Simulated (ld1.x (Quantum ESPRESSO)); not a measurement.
Pseudopotential generation for iron: ultrasoft, LDA (PZ), fully relativistic.

| Item | Value |
| --- | --- |
| Element | iron (Fe) |
| Generator | ld1.x (Quantum ESPRESSO) 7.5 |
| Type | ultrasoft |
| Functional | LDA (PZ) |
| Relativity | fully relativistic |
| Frozen core | [Ar] |
| Valence charge | 8 |
| Reference configuration | 3d6 4s1.5 4p0 (charge +0.5) |
| Partial waves | 4s (bound): rcut 2.10, rcutus 2.80 bohr; 4s channel at 1.55 Ry: rcut 2.10, rcutus 2.80 bohr; 4p (bound, empty): rcut 2.15, rcutus 2.45 bohr; 4p channel at 0.5 Ry: rcut 2.15, rcutus 2.45 bohr; 3d (bound): rcut 0.85, rcutus 1.15 bohr; 3d channel at -0.45 Ry: rcut 0.85, rcutus 1.15 bohr |
| Local potential | all-electron potential smoothed inside 0.95 bohr (lloc = -2) |
| Core correction | a·sin(br)/r model core inside 1.00 bohr |
| Augmentation charge | PSQ, radius 0.60 bohr |

Open shells are filled in proportion to 2j + 1 (rel_dist='average').

All-electron outer shells of the reference configuration (LDA (PZ), scalar-relativistic, ld1.x):

```json
{"shell": "3p", "level (eV)": "-64.04", "outermost node (bohr)": "0.30", "outermost maximum (bohr)": "0.72"}
{"shell": "3d", "level (eV)": "-11.83", "outermost node (bohr)": "–", "outermost maximum (bohr)": "0.71"}
{"shell": "4s", "level (eV)": "-8.94", "outermost node (bohr)": "1.00", "outermost maximum (bohr)": "2.32"}
{"shell": "4p", "level (eV)": "-4.34", "outermost node (bohr)": "1.10", "outermost maximum (bohr)": "3.02"}
```

Question: Is a potential produced?

Answer: No. ld1.x (Quantum ESPRESSO) 7.5 stopped with "chargeps: negative rho": the spherical valence density built from the smooth waves and the augmentation charge turned negative at some radius.

Time and hardware: the run behind this lasted 0.12 s of wall time on one thread (processor not recorded).
